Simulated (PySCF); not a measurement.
CH₅Si (SMILES C[SiH2]), doublet, at a GFN2-xTB geometry; CAMB3LYP/6-31+G*, TDA (PySCF).

Starting point, a job that works:

Input for PySCF:
```python
from pyscf import gto, scf, dft, tdscf

mol = gto.Mole()
mol.atom = '''
    C    -0.009619    0.085584   -1.207927
    Si    0.006934    0.023373    0.684427
    H    -0.034321   -0.918997   -1.628565
    H    -0.879928    0.618393   -1.581170
    H     0.874747    0.582172   -1.597709
    H    -1.215595   -0.536052    1.247971
    H     1.215737   -0.586242    1.225054
'''
mol.basis = '6-31+g*'
mol.charge = 0
mol.spin = 1
mol.verbose = 4
mol.build()

mf = dft.UKS(mol)
mf.xc = 'camb3lyp'
mf.kernel()
td = mf.TDA()
td.nstates = 5
td.kernel()
td.analyze()
```

It converges to -330.50825 Eh.

Edit:
```diff
 td = mf.TDA()
-td.nstates = 5
+td.nstate = 5
 td.kernel()
```

What does the program do after this edit?

td.nstate is no attribute, so the default of three states ran. The run ends without an error and gives excitation energies of 4.53, 5.06, 5.41 eV, where the correct input gives 4.53, 5.06, 5.41, 5.70, 5.92 eV.

Edit:
```diff
 '''
-mol.basis = '6-31+g*'
+mol.basis = 'sto-3g'
 mol.charge = 0
```

What does the program do after this edit?

A minimal basis was used for excited states. The run ends without an error and gives excitation energies of 7.02, 7.39, 9.04, 10.63, 10.76 eV, where the correct input gives 4.53, 5.06, 5.41, 5.70, 5.92 eV.

Edit:
```diff
 mf.kernel()
-td = mf.TDA()
+td = mf.TDDFT_TDA()
 td.nstates = 5
```

What happens when this is run?

The class name is misspelt. The run stops with an error: `AttributeError: 'UKS' object has no attribute 'TDDFT_TDA'`.

Edit:
```diff
 td.nstates = 5
+td.max_cycle = 1
 td.kernel()
```

What does the program do after this edit?

td.max_cycle is too small. The run doesn't converge: `TD-SCF states [0, 1, 2, 3, 4] not converged.`.
